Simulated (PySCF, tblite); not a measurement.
Isomers of C7H8FO (doublet state), one GFN2-xTB conformer each. Single-point energies are computed at B3LYP/pcH-1 (PySCF, gas phase, no added dispersion term), electronic only. GFN2-xTB treats the open shell by occupation alone, and not every SCF solution was tested for stability.

```
                 SMILES  GFN2-xTB relative energy (kJ/mol)
  C/[C]=C/C=C(/F)C(C)=O                              170.1
     C=[C]/C(C=C)=C\OCF                              195.2
       C=CC(=[C]OCF)C=C                              256.1
  OCC1=CC=C[CH][C@@H]1F                                0.0
[CH2]C(=O)/C(F)=C\C=C/C                              132.5
      C=CC(C=C)=CO[CH]F                              184.8
     C=C[C](CF)C(=C)C=O                              125.3
```

Conformers: `[CH3:1]/[C:2]=[CH:3]/[CH:4]=[C:5](/[F:6])[C:7]([CH3:8])=[O:9]` (doublet state) with C2–C3–C4–C5 -179°, C4–C5–C7–C8 176°; `[CH2:1]=[C:2]/[C:3]([CH:4]=[CH2:5])=[CH:6]\[O:7][CH2:8][F:9]` (doublet state) with C2–C3–C4–C5 -1°, C3–C6–O7–C8 172°, C6–O7–C8–F9 -72°; `[CH2:1]=[CH:2][C:3](=[C:4][O:5][CH2:6][F:7])[CH:8]=[CH2:9]` (doublet state) with C1–C2–C3–C4 171°, C3–C4–O5–C6 -154°, C4–O5–C6–F7 -82°, C2–C3–C8–C9 157°; `[OH:1][CH2:2][C:3]1=[CH:4][CH:5]=[CH:6][CH:7][C@@H:8]1[F:9]` (doublet state) with H–O1–C2–C3 61°, O1–C2–C3–C4 7°; `[CH2:1][C:2](=[O:3])/[C:4]([F:5])=[CH:6]\[CH:7]=[CH:8]/[CH3:9]` (doublet state) with H–C1–C2–O3 0° and 180°, C1–C2–C4–F5 0°, C4–C6–C7–C8 180°; `[CH2:1]=[CH:2][C:3]([CH:4]=[CH2:5])=[CH:6][O:7][CH:8][F:9]` (doublet state) with C1–C2–C3–C4 27°, C2–C3–C4–C5 23°, C3–C6–O7–C8 -171°, C6–O7–C8–F9 -18°; `[CH2:1]=[CH:2][C:3]([CH2:4][F:5])[C:6](=[CH2:7])[CH:8]=[O:9]` (doublet state) with C1–C2–C3–C4 -2°, C2–C3–C4–F5 -47°, C2–C3–C6–C7 26°, C3–C6–C8–O9 6°.

Question: What does B3LYP/pcH-1 give for the same structures?

Answer: 
```tsv
SMILES	B3LYP/pcH-1 E (Eh)	B3LYP/pcH-1 (kJ/mol)	GFN2-xTB (kJ/mol)	point group
OCC1=CC=C[CH][C@@H]1F	-446.58921	0.0	0.0	C1
[CH2]C(=O)/C(F)=C\C=C/C	-446.56729	57.5	132.5	Cs
C=C[C](CF)C(=C)C=O	-446.56555	62.1	125.3	C1
C/[C]=C/C=C(/F)C(C)=O	-446.54902	105.5	170.1	near Cs
C=[C]/C(C=C)=C\OCF	-446.52008	181.5	195.2	C1
C=CC(C=C)=CO[CH]F	-446.51774	187.6	184.8	C1
C=CC(=[C]OCF)C=C	-446.50261	227.4	256.1	C1
```

Both levels put the same isomer lowest; measured from each level's own lowest isomer, the values differ by up to 75.0 kJ/mol ([CH2]C(=O)/C(F)=C\C=C/C: 132.5 against 57.5). As drawn, the lowest has an O–H bond, which the highest lacks. Neighbours under 21 kJ/mol apart ([CH2]C(=O)/C(F)=C\C=C/C and C=C[C](CF)C(=C)C=O; C=[C]/C(C=C)=C\OCF and C=CC(C=C)=CO[CH]F) can change places with a better method, another conformer or zero-point energy.

Question: What happens when harmonic zero-point energies from GFN2-xTB frequencies are added?

Answer: 
```
                 SMILES  ZPE (kJ/mol)  electronic (kJ/mol)  with ZPE (kJ/mol)
  OCC1=CC=C[CH][C@@H]1F         340.2                  0.0                0.0
[CH2]C(=O)/C(F)=C\C=C/C         330.0                 57.5               47.4
     C=C[C](CF)C(=C)C=O         331.9                 62.1               53.8
  C/[C]=C/C=C(/F)C(C)=O         329.3                105.5               94.6
     C=[C]/C(C=C)=C\OCF         327.6                181.5              168.9
      C=CC(C=C)=CO[CH]F         331.3                187.6              178.7
       C=CC(=[C]OCF)C=C         332.1                227.4              219.3
```

The zero-point energies span 12.6 kJ/mol. The order is unchanged.

Wall times with 17 atoms in the input: PySCF (7 runs), 53 s to 2 min each. They ran on one thread of various AMD EPYC and Arm Neoverse processors. The times give a sense of scale. The hosts were shared with other jobs.
